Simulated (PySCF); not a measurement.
Am⁶⁴⁺: ionisation energy

Am⁶⁴⁺ [Ar] 3d10 4s2 4p1 [4p1/2^1, M_J = 1/2] → Am⁶⁵⁺ [Ar] 3d10 4s2, as a difference of total energies. Calculation: PySCF 2.14, in an even-tempered Gaussian basis (15 s from 12 bohr⁻², ratio 2.8; 14 p from 16 bohr⁻², ratio 2.8; 8 d from 28 bohr⁻², ratio 2.8; 4 f from 63 bohr⁻², ratio 3); the two-component X2C-1e Hamiltonian. Correlated levels: [Ne] frozen; the 76 highest virtual spinors dropped. "Screened" scales the spin-orbit matrix elements by Boettger's factors to mimic the two-electron term; Breit and QED terms are absent.

| method | ionisation energy (eV) |
| --- | --- |
| GHF (spin-free) | 4447.9 |
| GMP2 (spin-free) | 4448.8 |
| GHF (screened spin-orbit) | 4722.1 |
| GMP2 (screened spin-orbit) | 4722.6 |

Breit and QED terms and the two-electron picture change are absent.

The spin-free rows lack the spin-orbit shift.

For comparison: 4733 ± 24 eV (theoretical estimate listed by NIST; NIST Atomic Spectra Database, ionization energies).
